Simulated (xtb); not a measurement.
xtb was given this input:
```
$ xtb mol.xyz --gfn 0 --alpb acetonitrile --json

# file mol.xyz
10

O      1.38862697    -0.50655432     0.02194566
C      0.63163470     0.66843375    -0.19835464
C     -0.80964679     0.23574802    -0.47099206
O     -1.37630039    -0.40343259     0.64080028
H      2.30215418    -0.26736004     0.20373679
H      0.65745438     1.31370296     0.68995200
H      1.01699273     1.22851647    -1.06037086
H     -1.42832720     1.11028504    -0.68117583
H     -0.81625899    -0.43066573    -1.34505395
H     -0.76255508    -1.09967399     0.90702455
```

Task: What does this run give for the HOMO-LUMO gap, partial charges in atom order, total energy?

Result: 
```yaml
HOMO-LUMO gap: 6.53 eV
partial_charges_in_atom_order: O1 -0.62, C2 0.05, C3 0.09, O4 -0.60, H5 0.36, H6 0.09, H7 0.07, H8 0.09, H9 0.09, H10 0.39
total_energy: -14.0827 Eh
```
